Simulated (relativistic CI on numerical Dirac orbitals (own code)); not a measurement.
# Cm70+: sensitivity of the levels to the model

Base calculation: Dirac-Coulomb-Breit CI, KLI orbitals optimised for each configuration, model QED, unscaled Slater integrals.

Configuration list (outside the closed core [Ne]): 3s2 3p6 3d8, 3s2 3p5 3d9, 3s2 3p4 3d10, 3s 3p6 3d9, 3p6 3d10, 3s 3p5 3d10, 3s2 3p6 3d7 4s, 3s2 3p6 3d7 4p, 3s2 3p4 3d9 4s, 3s2 3p6 3d7 4d, 3s2 3p5 3d8 4s, 3s2 3p4 3d9 4p, 3s2 3p6 3d7 4f, 3s2 3p4 3d9 4d, 3s2 3p5 3d8 4p, 3s2 3p6 3d6 4s2, 3s 3p5 3d9 4s, 3s2 3p5 3d8 4d, 3s2 3p6 3d6 4s 4p, 3s 3p5 3d9 4p, 3s2 3p5 3d8 4f, 3s 3p6 3d8 4s, 3s2 3p6 3d7 5s, 3s2 3p6 3d6 4s 4d, 3s 3p5 3d9 4d, 3s2 3p6 3d6 4p2, 3s2 3p5 3d7 4s2, 3s2 3p6 3d7 5p, 3p6 3d9 4s, 3s2 3p6 3d6 4p 4d, 3s 3p6 3d8 4p, 3s2 3p6 3d7 5d, 3s2 3p5 3d7 4s 4p, 3s2 3p6 3d7 5f, 3p6 3d9 4p, 3s2 3p6 3d7 5g. Levels of other configurations are missing.

Variants: (1) one mean potential for all configurations. Shifts of the energy above 3s2 3p6 3d8 3F_4, in eV, for the lowest level and the first level of each name with at least 55 % of one term (blank where a level changes its place among those of its configuration and J or its character, or is not in the variant):

```csv
Level,Base,Δ(1)
3s2 3p6 3d8 3F_4,0.00,0.00
3s2 3p6 3d8 1S_0,43.24,0.00
3s2 3p6 3d8 3F_3,230.92,+0.01
3s2 3p6 3d8 1G_4,250.43,+0.01
3s2 3p6 3d8 3P_1,252.94,+0.01
3s2 3p6 3d8 3F_2,471.88,+0.02
3s2 3p6 3d8 3P_0,506.89,+0.02
3s2 3p5 3d9 3F°_4,749.64,-0.47
3s2 3p5 3d9 3D°_3,786.34,-0.46
3s2 3p5 3d9 1P°_1,802.13,-0.46
3s2 3p5 3d9 3P°_0,1013.27,-0.46
3s2 3p4 3d10 3P_2,1543.66,-0.74
3s2 3p4 3d10 1S_0,1573.58,-0.73
3s2 3p5 3d9 3F°_2,2157.15,-0.47
3s 3p6 3d9 3D_3,2306.64,-0.31
3s 3p6 3d9 3D_1,2542.34,-0.32
3s2 3p4 3d10 3P_1,2712.60,-0.81
3s2 3p4 3d10 1D_2,2732.55,-0.79
3s 3p5 3d10 3P°_2,3059.74,-0.60
3s 3p5 3d10 1P°_1,3110.78,-0.58
3s2 3p6 3d7 4s 5F_4,3316.83,-0.52
3s2 3p6 3d7 4s 3H_6,3336.15,-0.52
```

At this charge energies of transitions that change n are usually good to better than 1 %, and those within a shell (Δn = 0) to a few per cent.

Ionisation energy from the two ground configurations alone: base 8623.05 eV. The NIST ASD value (theoretical) is 8620 eV.

LS names give the leading component of a level, which can be under half, so a name can repeat, a term be missing and a line seem to break the LS rules.

Of two timed runs behind this, the shorter took 8.2 s of wall time and the longer 8.8 s, on one thread (processor not recorded).
